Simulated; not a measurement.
The structure below was handed to an optimiser as a first guess. [B(OH)2]+, start shape: linear.

```xyz
5

B      0.0000     0.0000     0.0000
O      0.0000     0.0000     1.5149
H     -0.8791     0.0000     1.9248
O      0.0000     0.0000    -1.5149
H      0.8791     0.0000    -1.9248
```
Charge +1, spin multiplicity 1.

Level of theory: PBE-D3(BJ)/def2-TZVP, restricted as run.

After 8 energy evaluations the energy has fallen by 54.8 kcal/mol and the intended bonds are there, in a shape that is linear. The end point (C2h): first-order saddle, 310i cm⁻¹. The lowest imaginary mode moves mainly H3, H5. The symmetry of the start probably held the run here.
Displaced along the imaginary mode, the structure relaxes by a further 0.88 kcal/mol and now the bonds are those of the previous point, in a shape that is bent, 172° (now against before: sorted bond angles differing by up to 8°). The end point (C2): minimum.

Final geometry:
```xyz
5

B      0.0000     0.0370     0.0000
O     -0.1604     0.1276     1.2535
H     -0.7546    -0.3372     1.8758
O      0.1604     0.1276    -1.2535
H      0.7546    -0.3372    -1.8758
```

Bonds are judged by distance (1.2 times the sum of covalent radii, 1.32 for bridging hydrogen, 1.5 where pieces are held stiffly; atoms across a flat four-ring of two O, N, S or halogen bridges, and doubly bridged s-block atoms, are not joined).
